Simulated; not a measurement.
Isomers of C$_{3}$H$_{7}$CuN$_{2}$Si (singlet), relaxed with r2SCAN-D4/def2-SVP; total energies from the program at B2PLYP/def2-TZVP.

```json
{"isomer": "A", "description": "Cu(IH)(SiH3) (C₃H₇CuN₂Si)", "energy (Eh)": "-2157.53055"}
{"isomer": "B", "description": "Cu(pzH)(SiH3) (C₃H₇CuN₂Si)", "energy (Eh)": "-2157.53101"}
```

Correlated methods freeze 19 core orbitals.

A: The test of the restricted singlet for broken spin symmetry was undecided. B: The test of the restricted singlet for broken spin symmetry was undecided.

**Question.** Work out the relative energies (1 Eh = 2625.5 kJ/mol) and the Boltzmann populations at 800 K from electronic energies alone (R = 8.314 J/mol/K).

**Answer.** ΔE: A 1.2, B 0.0 kJ/mol. RT = 6.65 kJ/mol. Factors exp(−ΔE/RT): A 0.835, B 1; sum 1.835. Populations: A 45.5 %, B 54.5 %. Zero-point energy, vibrational entropy and symmetry numbers are left out and can shift these; an error of 4 kJ/mol changes a ratio by a factor of 1.8. Over the other density-functional and correlated levels in def2 sets, the gap between B and A ranges from -4 to 5 kJ/mol.

Timing: two timed runs behind this (inputs of 14 atoms) took 19 s of wall time each, on 4 threads of Arm Neoverse N1. Launch command: `dft run in.yaml --threads 4 --pin off --events-out ev --progress --plain --max-ram 4787MiB`. The hosts were shared with other jobs. The program was a development build.
